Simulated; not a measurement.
Reactions of BrClH2Sn, SMILES `[Cl][SnH2][Br]`.

Isolated molecules relaxed with PBE0-D4/def2-TZVP; ΔE leaves out vibrations. CCSD(T)/CBS adds triple-zeta CCSD(T) − MP2 to the extrapolated MP2 energy (def2 sets, frozen cores). This one scheme is used for every species, atoms too. Functionals use def2-TZVPP. No spin–orbit coupling; open shells (•) take unrestricted orbitals. Spin–orbit coupling would lower the free atoms: clearly for Br. def2 core potentials past Kr. For Br, Hf, I, Se, Sn outer-core shells are correlated without core-valence functions, so the limit isn't a true one: a few kJ/mol of doubt a bond, and 10 to 20 or more in all where bonds break to atoms. Scalar relativity is left out up to krypton. Each species was taken in one conformer, which may not be the lowest.

```csv
reaction,MP2/CBS(def2) (kcal/mol),ωB97M-V (kcal/mol),B2PLYP (kcal/mol),PBE0-D4 (kcal/mol),CCSD(T)/CBS(def2) (kcal/mol)
`[Cl][SnH2][Br]` + `CC[SiH](O)F` → `[OH][SnH2][Cl]` + `CC[SiH](F)Br`,20.6,21.2,21.3,20.9,20.9
`[Cl][SnH2][Br]` + NH₃ → `[NH2][SnH2][Br]` + HCl,22.8,22.9,22.7,23.5,22.4
`[Cl][SnH2][Br]` + H₂O → `[OH][SnH2][Br]` + HCl,17.1,16.2,15.3,17.2,16.4
`[Cl][SnH2][Br]` + HI → `[Cl][SnH2][I]` + HBr,-3.5,-1.3,-1.4,-2.0,-2.3
`[Cl][SnH2][Br]` + `B[Se]C` → `C[Se][SnH2][Cl]` + `BBr`,7.2,8.3,8.6,8.6,7.9
`[Cl][SnH2][Br]` → `[Cl][Sn][Br]` + H₂,-8.3,-4.6,-9.5,-5.0,-5.3
`[Cl][SnH2][Br]` → Br• + `[Cl][SnH2]`•,92.1,81.1,79.6,82.1,87.4
`[Cl][SnH2][Br]` + H₂S → `[SH][SnH2][Cl]` + HBr,10.0,9.8,9.8,9.3,10.0
`[Cl][SnH2][Br]` + `[OH][Hf]([Cl])([Cl])[SeH]` → `[OH][SnH2][Br]` + `[Cl][Hf]([Cl])([Cl])[SeH]`,10.7,12.6,11.5,12.0,11.2
`[Cl][SnH2][Br]` + CH₃OH → `C[O][SnH2][Br]` + HCl,15.5,16.3,15.8,17.3,15.2
```

Largest T1 diagnostic: 0.015, for `[Cl][SnH2]`•.

Wall times of runs on species here (2 to 12 atoms): PBE0-D4/def2-TZVPP single point (24 runs), 0.05 to 7 s each; PBE0-D4/def2-TZVP vibrational analysis (22 runs), 0.15 s to 3.3 min each. They ran on 2 to 4 threads of various AMD EPYC, Arm Neoverse and Intel Xeon processors (where recorded). Some hosts were shared, and the program was a development build.
